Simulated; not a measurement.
Cf20+, 78 electrons, occupied as [Xe] 4f14 5d10.

Calculated with a radial shooting solver on a logarithmic mesh with Libxc functionals: Dirac Kohn-Sham, LB94 model potential, spin-unpolarised, spherical densities, finite nucleus; Fermi nuclear charge, rms radius 5.84 fm (estimated from 0.836 A^(1/3) + 0.57 fm).

Energy parts (hartree):
| part | energy |
|---|---|
| kinetic | 41955.7003 |
| electron-nucleus | -85275.2582 |
| Hartree | 10892.3315 |
(The LB94 potential has no energy functional, so no total or exchange-correlation energy is given.)

Orbitals (lengths in bohr, moments of r in powers of bohr; <r^-3> diverges for s and p1/2; r(max) is where P^2 peaks; r(90%) holds 90 % of the orbital's charge):
orbital  occ.  eigenvalue (hartree)  <r^-3>    r(max)      <r^2>  r(90%)
1s1/2       2             -4996.476       -  0.007207  0.0002176  0.0231
2s1/2       2             -970.5249       -   0.04392   0.003166  0.0813
2p1/2       2             -940.5173       -   0.03067   0.002141  0.0699
2p3/2       4             -745.6212   44810   0.04045   0.003298  0.0846
3s1/2       2             -262.4706       -    0.1245    0.02053   0.197
3p1/2       2             -248.3030       -    0.1146    0.01827   0.189
3p3/2       4             -202.6746   11430    0.1338    0.02428   0.216
3d3/2       4             -179.9999    2050    0.1024    0.01807   0.193
3d5/2       6             -171.0931    1515    0.1074    0.01965   0.200
4s1/2       2             -81.24619       -    0.2761    0.09396   0.413
4p1/2       2             -74.66303       -    0.2712    0.09269   0.413
4p3/2       4             -62.39758    3117    0.3078     0.1184   0.465
4d3/2       4             -51.85214   535.3    0.2945     0.1155   0.468
4d5/2       6             -49.64007   383.8    0.3047     0.1234   0.483
4f5/2       6             -35.80210   99.61    0.2543     0.1117   0.476
4f7/2       8             -35.18752   92.40    0.2588     0.1153   0.483
5s1/2       2             -30.54962       -    0.5584     0.3736   0.813
5p1/2       2             -27.80725       -    0.5691     0.3948   0.840
5p3/2       4             -24.44446   857.9    0.6397     0.4944   0.937
5d3/2       4             -20.28713   133.5    0.6721     0.5649    1.01
5d5/2       6             -19.74233   95.26    0.6925     0.5970    1.04
6s1/2       0             -15.63936       -     1.054      1.229    1.45
6p1/2       0             -14.48552       -     1.094      1.329    1.51
6p3/2       0             -13.28835   319.3     1.201      1.570    1.64

The highest occupied level is 5d5/2 at -537.22 eV. The electron density at the nucleus is 1.029e+07 e/bohr^3. The density falls to 0.001 e/bohr^3 at r = 1.74 bohr. For comparison, the ionisation energy in NIST's Atomic Spectra Database is 536 eV (theoretical). In exact Kohn-Sham theory the highest level is minus the ionisation energy, but local and semilocal functionals leave it too shallow, through self-interaction and a potential that decays too fast; potentials with the right tail come closer.

The calculation behind this took 0.21 s of wall time on one thread (processor not recorded).
